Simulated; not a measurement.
Reactions of `CCC(C)CC(C)C`.

Program: an electronic-structure code. Geometries: PBE0-D4/def2-TZVP. ΔE: electronic, gas phase. CBS: MP2 limit from def2 TZ/QZ plus the TZ coupled-cluster correction, frozen cores. This one scheme is used for every species. Functionals use def2-TZVPP. B3LYP here is the variant with VWN-RPA as its local correlation; programs differ in this. Elements past krypton have def2 core potentials. For Sn outer-core shells are correlated without core-valence functions, which leaves a few kJ/mol of doubt a bond. One conformer a species, not always the lowest.

```
                                                                                reaction  CCSD(T)/CBS(def2) (kJ/mol)
                                     `CCC(C)CC(C)C` + `OB(F)F` → `CCOB(F)F` + `CCCC(C)C`                          46
                               `CCC(C)CC(C)C` + `O[SiH2]S` → `CO[SiH2]S` + `CC(C)CC(C)C`                          60
                                             `CCC(C)CC(C)C` + NH₃ → `CCC(C)N` + `CC(C)C`                           ?
`CCC(C)CC(C)C` + `[CH3][Sn]([OH])([Cl])[Cl]` → `CC[O][Sn]([CH3])([Cl])[Cl]` + `CCCC(C)C`                          45
```

(1) Fill in the missing values. (Estimate.)

Largest T1 diagnostic: 0.012, for `OB(F)F`.

Answers

(1) Computed: `CCC(C)CC(C)C` + NH₃ → `CCC(C)N` + `CC(C)C`: +27.8 kJ/mol.

Wall times of runs on species here: PBE0-D4/def2-TZVP vibrational analysis (9 runs), 7.5 s to 4.2 min each. They ran on 2 to 4 threads of various AMD EPYC, Arm Neoverse and Intel Xeon processors (where recorded), plus one NVIDIA H100 GPU for 2 of the runs. Some shared hosts and GPUs; development build.
